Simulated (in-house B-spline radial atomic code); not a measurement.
# Ionising At²⁺ with different functionals

Computed with an all-electron radial atomic-structure program (B-spline basis): four-component Dirac-Coulomb Hamiltonian, Fermi nucleus of rms radius 5.53912 fm, spin-restricted, spherical fractional occupations for the functionals. The ionisation energy is the difference of two self-consistent energies, [Xe] 4f14 5d10 6s2 6p3 → [Xe] 4f14 5d10 6s2 6p2, without Breit or QED terms; ε is the level of the shell that loses the electron (mean over j). The electron is taken from both j subshells in proportion to 2j + 1, so the result is a j average, not the step between ground levels.

Hybrids are left out here: with spherical fractional occupations of an open shell their exact exchange keeps a self-interaction that integer-occupation calculations don't have.

| method | rung | ΔSCF (eV) | -ε(6p) (eV) |
| --- | --- | --- | --- |
| LDA VWN5 | LDA | 28.23 | 23.61 |
| relativistic LDA | LDA | 28.20 | 23.58 |
| LDA PW92 | LDA | ? | ? |
| LDA exchange-only | LDA | 26.90 | 22.31 |
| PBE | GGA | 27.90 | 23.31 |
| PBEsol | GGA | 27.97 | 23.38 |
| BLYP | GGA | 27.82 | 23.20 |
| RPBE | GGA | ? | ? |
| PW91 | GGA | 27.99 | 23.39 |
| BP86 | GGA | 28.07 | 23.48 |
| AM05 | GGA | 27.93 | 23.34 |
| OLYP | GGA | 27.71 | 23.15 |

Question: What does LDA PW92 give?

Answer: ΔSCF 28.23 eV, and -ε(6p) = 23.60 eV.

Question: What does RPBE give?

Answer: ΔSCF 27.80 eV, and -ε(6p) = 23.23 eV.

Question: How do they compare with the NIST value?

Answer: NIST lists 26.58 eV ± 0.05 (semi-empirical, ground level to ground level). Errors run from +0.32 to +1.65 eV. The correlated functionals all miss on the same side by more than they spread, so the cause is common to them (Breit-QED terms, spin polarisation, the choice among j levels, multiplet and fine-structure energies, or a listed next ion that isn't the cheapest removal here) and closeness doesn't rank the functionals.

Run times: 12 timed runs behind this needed 2.7 to 3 s of wall time each (median 2.8 s), on one thread (processor not recorded).
